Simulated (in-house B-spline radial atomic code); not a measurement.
Orbital energies and mean radii along the 104-electron series, configuration 1s2 2s2 2p6 3s2 3p6 3d10 4s2 4p6 4d10 4f14 5s2 5p6 5d10 5f14 6s2 6p6 6d3/2(4). The effective charge is n√(-2ε), a non-relativistic measure. Computed with a radial B-spline atomic code at the basis-set limit: Dirac-Hartree-Fock, jj configuration that fills j = l - 1/2 first, finite nuclei.

For ions that NIST doesn't list, the configuration is carried over from the isoelectronic series.

```
  ion    Z  energy of 5d3/2 (Eh)  mean radius of 5d3/2 (bohr)  energy of 5f5/2 (Eh)  mean radius of 5f5/2 (bohr)  energy of 6p1/2 (Eh)  mean radius of 6p1/2 (bohr)  energy of 6p3/2 (Eh)  mean radius of 6p3/2 (bohr)  effective charge of 5d3/2
 Bh3+  107               -10.123                      0.63662                 -2.88                      0.82062               -3.9213                       1.1615               -2.6953                        1.382                     22.498
 Hs4+  108               -11.179                      0.62423               -3.6842                      0.79152               -4.6755                       1.1225               -3.3172                       1.3329                     23.643
 Mt5+  109               -12.303                      0.61224               -4.5516                      0.76506               -5.4867                       1.0856               -3.9865                       1.2874                     24.802
 Ds6+  110                     ?                            ?                     ?                            ?                     ?                            ?                     ?                            ?                          ?
 Rg7+  111               -14.731                      0.58944               -6.4579                      0.71858               -7.2679                       1.0181               -5.4521                       1.2064                     27.139
 Cn8+  112                -16.03                       0.5786               -7.4913                      0.69796               -8.2349                      0.98725               -6.2441                       1.1702                     28.311
Fl10+  114                -18.79                      0.55797               -9.7094                      0.66091               -10.318                      0.93047               -7.9397                       1.1049                     30.651
Mc11+  115                     ?                            ?                     ?                            ?                     ?                            ?                     ?                            ?                          ?
Lv12+  116                     ?                            ?                     ?                            ?                     ?                            ?                     ?                            ?                          ?
Ts13+  117               -23.315                      0.52945               -13.397                      0.61356               -13.818                      0.85569                -10.75                       1.0216                     34.143
Og14+  118               -24.923                      0.52055               -14.719                      0.59953               -15.086                      0.83307               -11.756                      0.99692                     35.301
```

Q: Fill in the row of Ds6+.

A: energy of 5d3/2 (Eh): -13.488; mean radius of 5d3/2 (bohr): 0.60065; energy of 5f5/2 (Eh): -5.4772; mean radius of 5f5/2 (bohr): 0.74085; energy of 6p1/2 (Eh): -6.3515; mean radius of 6p1/2 (bohr): 1.0509; energy of 6p3/2 (Eh): -4.699; mean radius of 6p3/2 (bohr): 1.2454; effective charge of 5d3/2: 25.969.

Q: Fill in the row of Mc11+.

A: energy of 5d3/2 (Eh): -20.248; mean radius of 5d3/2 (bohr): 0.54815; energy of 5f5/2 (Eh): -10.892; mean radius of 5f5/2 (bohr): 0.64415; energy of 6p1/2 (Eh): -11.435; mean radius of 6p1/2 (bohr): 0.90428; energy of 6p3/2 (Eh): -8.8416; mean radius of 6p3/2 (bohr): 1.0754; effective charge of 5d3/2: 31.818.

Q: Fill in the row of Lv12+.

A: energy of 5d3/2 (Eh): -21.757; mean radius of 5d3/2 (bohr): 0.53865; energy of 5f5/2 (Eh): -12.121; mean radius of 5f5/2 (bohr): 0.6284; energy of 6p1/2 (Eh): -12.601; mean radius of 6p1/2 (bohr): 0.87939; energy of 6p3/2 (Eh): -9.7785; mean radius of 6p3/2 (bohr): 1.0477; effective charge of 5d3/2: 32.982.

Q: How does the screening of 5d3/2 change?

A: Z less the effective charge goes from 84.50 at Z = 107 to 82.70 at Z = 118.

Cost: 11 timed runs behind this took 1.1 to 1.9 s of wall time each (median 1.4 s), on one thread (processor not recorded).
